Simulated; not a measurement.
Question: Isoelectronic series with 55 electrons, each ion in its NIST ground configuration. Calculated with a radial shooting solver on a logarithmic mesh with Libxc functionals: scalar-relativistic Kohn-Sham, SCAN, spin-unpolarised, spherical densities, finite nucleus; meta-GGA in the generalised Kohn-Sham scheme; Fermi nuclear charge, rms radius of each element as measured or else 0.836 A^(1/3) + 0.57 fm. Total energies (hartree) and orbital eigenvalues (hartree):

ion,configuration,E (hartree),4d,4p,4s,3d
Cs,[Xe] 6s1,-7788.1230,-2.78481,-6.05339,-8.29556,-26.23079
Pm6+,[Kr] 4d10 4f3 5s2 5p4,-10012.9069,-7.68849,-12.01047,-15.06050,-40.69689
Gd9+,[Kr] 4d10 4f5 5s2 5p2,-11249.6688,-10.82612,-15.70829,-19.22385,-49.09619
Ho12+,[Kr] 4d10 4f7 5s2,-12573.1436,-14.39496,-19.87522,-23.91191,-58.26779
Yb15+,[Kr] 4d10 4f9,-13983.0643,-18.49349,-24.61667,-29.24013,-68.32127
Ta18+,[Kr] 4d10 4f9,-15483.5825,-23.79919,-30.64556,-35.97236,-80.21229
Os21+,[Kr] 4d10 4f9,-17075.2523,-29.72450,-37.34325,-43.47296,-93.17967
Au24+,[Kr] 4d10 4f9,-18760.7165,-36.25761,-44.70125,-51.74814,-107.2105
Pb27+,[Kr] 4d10 4f9,-20542.8037,-43.39222,-52.71766,-60.81301,-122.2980
At30+,[Kr] 4d10 4f9,-22424.8816,-51.12507,-61.39444,-70.69024,-138.4386
Ra33+,[Kr] 4d10 4f9,-24410.1782,-59.45484,-70.73617,-81.40621,-155.6313

Estimate the row of Ce3+ ([Xe] 4f1).

Answer: E (hartree) -8860.2948; 4d -4.98580; 4p -8.77866; 4s -11.41004; 3d -33.06652.

Run times: 12 timed runs behind this needed 0.13 to 0.3 s of wall time each (median 0.14 s), on one thread (processor not recorded).
